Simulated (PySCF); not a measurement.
# ThOF₂, singlet: structure and spectrum

All numbers come from B3LYP in PySCF with Th Stuttgart RSC 1997 with ECP60, O def2-SVP, F def2-SVP; scalar-relativistic core potentials, no spin–orbit coupling; density-fitted integrals.

The structure is a minimum.

```xyz
4
charge 0 multiplicity 1, angstrom
Th   -0.1523    0.0060    0.0000
O    -0.0133   -1.8751    0.0000
F     0.8338    0.8501   -1.6999
F     0.8338    0.8501    1.6999
```

* Point group: Cs
* Bond lengths: Th–F 2.139 Å (×2), Th–O 1.886 Å
* Bond angles: F–Th–F 105.3°, F–Th–O 111.1° (×2)
* Rotational symmetry number: 1
* Lowest empty level: -2.74 eV
* Highest occupied level: -7.77 eV
* Principal polarisabilities: 32.9, 39.1, 46.3 bohr³
* Dipole moment: 5.91 D
* Zero-point energy: 13.8 kJ/mol
* Entropy at 298.15 K and 1 bar: 332.4 J/(mol K)
* Heat capacity Cp at 298.15 K: 69.7 J/(mol K)
* Enthalpy at 298.15 K above 0 K: 16.47 kJ/mol
* Rotational constants: 0.1461, 0.1297, 0.0822 cm⁻¹
* Principal quadrupole moments (Buckingham, traceless) about the centre of mass: -10.36, -4.31, 14.67 D Å

Harmonic modes (masses in u: Th 232.038, O 15.995, F 18.998):
```
symmetry  ω (cm⁻¹)  IR (km/mol)     type
      a'       111         40.9     bend
      a'       134         18.4     bend
     a''       153         29.7     bend
     a''       520          174  stretch
      a'       546          115  stretch
      a'       840          214  stretch
```

Charges (e):
```json
{"atom": "Th1", "Mulliken": "1.22", "Löwdin": "0.04", "polar tensor": "2.67", "Mayer order to Th1": "–"}
{"atom": "O2", "Mulliken": "-0.46", "Löwdin": "0.03", "polar tensor": "-1.10", "Mayer order to Th1": "2.27"}
{"atom": "F3,4", "Mulliken": "-0.38", "Löwdin": "-0.03", "polar tensor": "-0.78", "Mayer order to Th1": "1.09"}
```

Mulliken populations on Th1 (electrons outside its core potential): s 4.10, p 12.12, d 11.63, f 0.92.

Outer orbital energies (eV). occupied: -11.25, -10.98, -10.84, -10.79, -10.53, -8.39, -8.17, -7.77; empty: -2.74, -1.02, -1.02, -0.84.

Formally Th is in oxidation state +4, with 0 electrons left for the f, d and s shells; the Mulliken f population is 0.92.

Stability towards spin polarisation was not tested. Other isomers or separated fragments may lie lower. With an element this heavy the missing spin–orbit coupling can shift these numbers.

The final relaxation and frequency run took 85 s on 4 threads of a shared Arm Neoverse V2 host, with 129 basis functions and 19 gradients; the process peaked at 1.9 GiB. Launch command: `OMP_NUM_THREADS=4 python axn.py task.json out`.
